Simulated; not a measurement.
Consider the formal exchange of groups at a Ga–C bond: `C=C[CH2][GaH2]` + `C=CCS` → `S[CH2][GaH2]` + `C=CCC=C`.

Gas-phase electronic energies from the program, PBE0-D4/def2-TZVP geometries. CBS: MP2 limit from def2 TZ/QZ plus the TZ coupled-cluster correction, frozen cores. DFT in def2-TZVPP. For Ga outer-core shells are correlated without core-valence functions, which leaves a few kJ/mol of doubt a bond. Scalar relativity is left out up to krypton. One conformer a species, not always the lowest. Close contacts that the SMILES don't draw, and that count in the energies: Ga···S 2.62 Å in `S[CH2][GaH2]`.

`C=C[CH2][GaH2]`:

Z-matrix (Å, degrees):
```
C
C 1 1.464
Ga 1 2.295 2 60.5
C 1 1.354 2 125.1 3 -66.5
H 1 1.089 2 116.4 3 100.5
H 2 1.087 1 115.6 3 106.3
H 2 1.084 1 115.2 3 -118.7
H 3 1.561 1 104.3 2 119.9
H 3 1.561 1 116.5 2 -96.0
H 4 1.082 1 120.9 2 171.2
H 4 1.085 1 121.6 2 -14.7
```

`C=CCS`:

Z-matrix (Å, degrees):
```
C
C 1 1.487
S 1 1.822 2 113.4
H 1 1.092 2 110.8 3 117.5
H 1 1.092 2 111.6 3 -122.6
C 2 1.325 1 124.4 3 -115.8
H 2 1.088 1 116.0 3 64.0
H 3 1.343 1 96.7 2 -67.7
H 6 1.086 2 121.4 1 0.2
H 6 1.083 2 121.6 1 179.9
```

`S[CH2][GaH2]`:

Cartesian coordinates in Å:
```
S -0.517 0.338 -1.485
C -0.843 -0.416 0.164
Ga 1.078 -0.156 0.534
H -0.504 1.620 -1.085
H -1.152 -1.440 -0.039
H -1.633 0.121 0.681
H 1.516 1.252 1.062
H 2.055 -1.319 0.167
```

`C=CCC=C`:

```xyz
13

C    -1.723   -0.567    1.515
C    -1.094    0.150    0.596
C    -0.198   -0.411   -0.465
C     1.207    0.088   -0.328
C     1.845    0.817   -1.233
H    -1.634   -1.649    1.548
H    -2.353   -0.103    2.265
H    -1.201    1.233    0.598
H    -0.212   -1.505   -0.401
H    -0.579   -0.138   -1.455
H     1.709   -0.168    0.603
H     1.372    1.097   -2.169
H     2.861    1.157   -1.073
```

| species | revPBE energy (Eh) |
| --- | --- |
| `C=C[CH2][GaH2]` | -2043.20789 |
| `C=CCS` | -516.04240 |
| `S[CH2][GaH2]` | -2363.94097 |
| `C=CCC=C` | -195.31043 |

(1) Work out ΔE.

Largest T1 diagnostic among the species: 0.013.

Answers

(1) ΔE = (-2363.94097) + (-195.31043) − (-2043.20789) − (-516.04240) = -0.00111 Eh = -0.7 kcal/mol. CCSD(T)/CBS gives -0.6 kcal/mol.

Leaving LDA and LC-ωPBE aside and taking each functional with its dispersion term where it has one, the values, not all of them listed here, spread over 1.6 kcal/mol, from BHLYP-D4 to r2SCAN-D4. LDA lies +1.6 kcal/mol from PBE without D4. In def2-TZVPP, CCSD(T) changes the Hartree–Fock value by +2.6 kcal/mol (the triples alone add +0.5 kcal/mol) and MP2 changes it by +3.9 kcal/mol. At CCSD(T), def2-SVP lies −2.0 kcal/mol from the extrapolated value and def2-TZVPP −0.1 kcal/mol.

Wall-clock times of runs on species here (8 to 13 atoms): LC-wPBE/def2-TZVPP single point (3 runs), 2.2 to 2.7 s each; PBE0-D4/def2-TZVPP single point (4 runs), 1.9 to 3.3 s each; r2SCAN-D4/def2-TZVPP single point (4 runs), 2.9 to 6 s each; CCSD(T)/def2-SVP single point (4 runs), 2.2 to 4.9 s each; CCSD(T)/def2-TZVPP single point (4 runs), 33 s to 2.2 min each; PBE0-D4/def2-TZVP vibrational analysis (4 runs), 87 s to 2.6 min each. They ran on 2 to 4 threads of AMD EPYC 7R43 or Arm Neoverse V2 (where recorded). Some hosts were shared, so the times are rough. The program was a development build.
